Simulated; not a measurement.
Consider the formal exchange of groups at a B–C bond: `C[Se]BCF` + `FC(F)Cl` → `C[Se]BCl` + `FCC(F)F`.

Computed with an electronic-structure code on PBE0-D4/def2-TZVP structures; ΔE is electronic, products minus reactants. CCSD(T)/CBS adds triple-zeta CCSD(T) − MP2 to the extrapolated MP2 energy (def2 sets, frozen cores). DFT in def2-TZVPP. For Se outer-core shells are correlated without core-valence functions, which leaves a few kJ/mol of doubt a bond. Scalar relativity is left out up to krypton. Each species was taken in one conformer, which may not be the lowest.

```csv
level,ΔE (kJ/mol)
PBE0,-121.5
MP2/CBS(def2),-130.6
```

Q: What does CCSD(T)/CBS give? (Best estimate.)

A: the program gave: -126.9 kJ/mol. The listed levels differ from it by 5.4, -3.7 kJ/mol.

Largest T1 diagnostic among the species: 0.012.

In def2-TZVPP, CCSD(T) changes the Hartree–Fock value by +7.1 kJ/mol (the triples alone add +1.3 kJ/mol) and MP2 changes it by +3.3 kJ/mol. From PBE to PBE0 (25 % exact exchange), in def2-TZVPP and without D4, ΔE moves by −6.5 kJ/mol.

CCSD(T)/CBS has its own doubt, a few kJ/mol and more with outer-core shells, so smaller differences from it don't rank the levels.

Wall-clock times of runs on species here (5 to 11 atoms): PBE0-D4/def2-TZVPP single point (4 runs), 1.6 to 3.3 s each; PBE0-D4/def2-TZVP vibrational analysis (3 runs), 28 to 91 s each. They ran on 2 to 4 threads of Arm Neoverse V1 (where recorded). Some hosts were shared, and the program was a development build.
